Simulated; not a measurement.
Reactions of `C[SeH]`.

Calculated with an electronic-structure code (gas phase, PBE0-D4/def2-TZVP geometries, no zero-point term in ΔE). CBS: MP2 limit from def2 TZ/QZ plus the TZ coupled-cluster correction, frozen cores. This one scheme is used for every species, atoms too. Functionals use def2-TZVPP. B3LYP here is the variant with VWN-RPA as its local correlation; programs differ in this. No spin–orbit coupling; open shells (•) take unrestricted orbitals. Spin–orbit coupling would lower the free atoms: a little for C; clearly for Se. def2 core potentials past Kr. Bonds to Se, Sn are less sure, by a few kJ/mol each and by 10 to 20 or more in all where they break to atoms, as the def2 sets lack core-valence functions. Scalar relativity is left out up to krypton. Each species was taken in one conformer, which may not be the lowest.

```json
{"reaction": "`C[SeH]` → `[CH2]` (triplet) + H₂Se", "CCSD(T)/CBS(def2) (kJ/mol)": "429"}
{"reaction": "`C[SeH]` + `C1NCS1` → `CN1CSC1` + H₂Se", "CCSD(T)/CBS(def2) (kJ/mol)": "?"}
{"reaction": "`C[SeH]` + `OPO` → `OP(O)[SeH]` + CH₄", "CCSD(T)/CBS(def2) (kJ/mol)": "?"}
{"reaction": "`C[SeH]` + `F[SiH2]F` → `F[SiH](F)[SeH]` + CH₄", "CCSD(T)/CBS(def2) (kJ/mol)": "-118"}
{"reaction": "`C[SeH]` → `[CH3]`• + `[SeH]`•", "CCSD(T)/CBS(def2) (kJ/mol)": "302"}
{"reaction": "`C[SeH]` + `BN` → `NB[SeH]` + CH₄", "CCSD(T)/CBS(def2) (kJ/mol)": "-117"}
{"reaction": "`C[SeH]` + `CNCN` → `CNC(C)N` + H₂Se", "CCSD(T)/CBS(def2) (kJ/mol)": "-21"}
{"reaction": "`C[SeH]` + `BOCO` → `OCOB[SeH]` + CH₄", "CCSD(T)/CBS(def2) (kJ/mol)": "-119"}
{"reaction": "`C[SeH]` + `[SeH][SnH3]` → `[SeH][SnH2][SeH]` + CH₄", "CCSD(T)/CBS(def2) (kJ/mol)": "-143"}
{"reaction": "`C[SeH]` → C• + 4 H• + Se•", "CCSD(T)/CBS(def2) (kJ/mol)": "?"}
```

**Question.** Fill in the missing values. (Estimate.)

**Answer.** The calculation gave: `C[SeH]` + `C1NCS1` → `CN1CSC1` + H₂Se: +5.0 kJ/mol; `C[SeH]` + `OPO` → `OP(O)[SeH]` + CH₄: -83.4 kJ/mol; `C[SeH]` → C• + 4 H• + Se•: +1919.9 kJ/mol.

Largest T1 diagnostic: 0.013, for `BOCO`.

Wall-clock times of runs on species here (2 to 15 atoms): PBE0-D4/def2-TZVPP single point (20 runs), 0.25 to 3.7 s each; PBE0-D4/def2-TZVP relaxation (20 runs), 0.85 to 93 s each; CCSD(T)/def2-TZVPP single point (20 runs), 0.55 s to 10 min each; PBE0-D4/def2-TZVP vibrational analysis (18 runs), 1.7 s to 4.3 min each. They ran on 2 to 4 threads of various AMD EPYC, Arm Neoverse and Intel Xeon processors (where recorded). Some hosts were shared, so the times are rough. The program was a development build.
